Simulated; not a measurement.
Start from `C[SiH]([GaH2])[GeH2][GeH3]` and change one atom or group to get `C[SiH](N)[GaH2]`.

PBE0-D4/def2-TZVP geometries, multiplicity 1. Each molecule was computed in one conformer, which needn't be the lowest.

Scalar relativity is left out up to krypton.

```
                                          property  `C[SiH]([GaH2])[GeH2][GeH3]`
size of the dipole moment (ωB97M-V/def2-TZVPP) / D                          1.08
                HOMO energy (PBE0/def2-TZVPP) / eV                         -6.99
           HOMO–LUMO gap (ωB97M-V/def2-TZVPP) / eV                          8.40
    size of the dipole moment (PBE/def2-TZVPP) / D                          1.07
             HOMO–LUMO gap (B3LYP/def2-TZVPP) / eV                          4.43
             LUMO energy (ωB97M-V/def2-TZVPP) / eV                         -0.49
```

Q: Give the same properties after the change, and the shifts. (Estimate.)

A: the program gave:
```csv
property,`C[SiH](N)[GaH2]`,shift
size of the dipole moment (ωB97M-V/def2-TZVPP) / D,1.39,0.31
HOMO energy (PBE0/def2-TZVPP) / eV,-6.91,0.08
HOMO–LUMO gap (ωB97M-V/def2-TZVPP) / eV,8.84,0.44
size of the dipole moment (PBE/def2-TZVPP) / D,1.44,0.37
HOMO–LUMO gap (B3LYP/def2-TZVPP) / eV,4.61,0.18
LUMO energy (ωB97M-V/def2-TZVPP) / eV,-0.17,0.32
```

With PBE0 the HOMO rises by 0.08 eV and the LUMO rises by 0.27 eV, so the gap widens by about 0.19 eV. PBE moves the HOMO by 0.32 eV and ωB97M-V by -0.12 eV. The zero-point energy changes by -35.8 kJ/mol with -12 modes. Dipoles are sizes alone; their direction can turn.

B3LYP here is the variant with VWN-RPA as its local correlation; programs differ in this.

Wall-clock times of runs on species here (12 to 16 atoms): PBE0-D4/def2-TZVPP single point (2 runs), 4.2 to 7 s each on 2 to 4 threads, plus one NVIDIA H100 GPU for one of the runs; PBE0-D4/def2-TZVP vibrational analysis (2 runs), 2.4 to 2.8 min each on 2 to 4 threads, plus one NVIDIA H100 GPU for one of the runs. They ran on AMD EPYC 7R13 or Arm Neoverse V1. The hosts and some GPUs were shared with other jobs. The program was a development build.
